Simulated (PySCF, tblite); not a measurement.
Isomers of C7H13ClOSi, one GFN2-xTB conformer each. Single-point energies are computed at PBE0/pcSseg-1 (PySCF, gas phase, no added dispersion term), electronic only.

Question: Rank them by PBE0/pcSseg-1 energy, lowest first (kJ/mol).
A. `[CH3:1][CH2:2]/[C:3]([CH3:4])=[C:5](\[CH:6]=[O:7])[CH2:8][SiH2:9][Cl:10]` with C1–C2–C3–C4 90°, C3–C5–C6–O7 176°, C3–C5–C8–Si9 -174°, C5–C8–Si9–Cl10 176°
B. `[CH3:1][C@H:2]([Cl:3])/[C:4](=[CH:5]\[O:6][SiH3:7])[CH:8]1[CH2:9][CH2:10]1` with C1–C2–C4–C5 -115°, C4–C5–O6–Si7 179°, C2–C4–C8–C9 -138°
C. `[CH3:1][C:2]([CH3:3])=[C:4]([CH:5]=[O:6])[C@H:7]([CH3:8])[SiH2:9][Cl:10]` with C2–C4–C5–O6 -166°, C2–C4–C7–C8 -100°, C4–C7–Si9–Cl10 -41°

Answer: A (0.0), C (27.7), B (177.1).

As drawn, the lowest has a C=O bond and an Si–C bond, which the highest lacks; the highest has a three-membered ring and an Si–O bond, which the lowest lacks. GFN2-xTB itself gives, in the same order: 1.7, 14.3, 0.0. GFN2-xTB puts C[C@H](Cl)/C(=C\O[SiH3])C1CC1 lowest instead; measured from each level's own lowest isomer, the values differ by up to 177.1 kJ/mol (C[C@H](Cl)/C(=C\O[SiH3])C1CC1: 0.0 against 177.1).

Question: Which frontier levels, dipoles and rotational constants go with these structures?

Answer: 
| SMILES | HOMO (eV, PBE0/pcSseg-1) | LUMO (eV) | dipole (D) | A, B, C (MHz) |
| --- | --- | --- | --- | --- |
| CC/C(C)=C(\C=O)C[SiH2]Cl | -7.67 | -2.32 | 7.46 | 1912, 458.0, 391.0 |
| CC(C)=C(C=O)[C@H](C)[SiH2]Cl | -7.29 | -1.88 | 5.22 | 1293, 698.9, 629.9 |
| C[C@H](Cl)/C(=C\O[SiH3])C1CC1 | -6.33 | -0.02 | 2.80 | 1063, 615.3, 462.7 |

Question: What happens when harmonic zero-point energies from GFN2-xTB frequencies are added?

Answer: 
| SMILES | ZPE (kJ/mol) | electronic (kJ/mol) | with ZPE (kJ/mol) |
| --- | --- | --- | --- |
| CC/C(C)=C(\C=O)C[SiH2]Cl | 473.1 | 0.0 | 0.0 |
| CC(C)=C(C=O)[C@H](C)[SiH2]Cl | 472.1 | 27.7 | 26.7 |
| C[C@H](Cl)/C(=C\O[SiH3])C1CC1 | 467.2 | 177.1 | 171.2 |

The zero-point energies span 5.9 kJ/mol. The order is unchanged.

Wall times with 23 atoms in the input: PBE0/pcSseg-1 NMR shielding in PySCF (3 runs), 79 to 92 s each. They ran on one thread of Arm Neoverse V1. The hosts were shared with other jobs, which can slow a run.
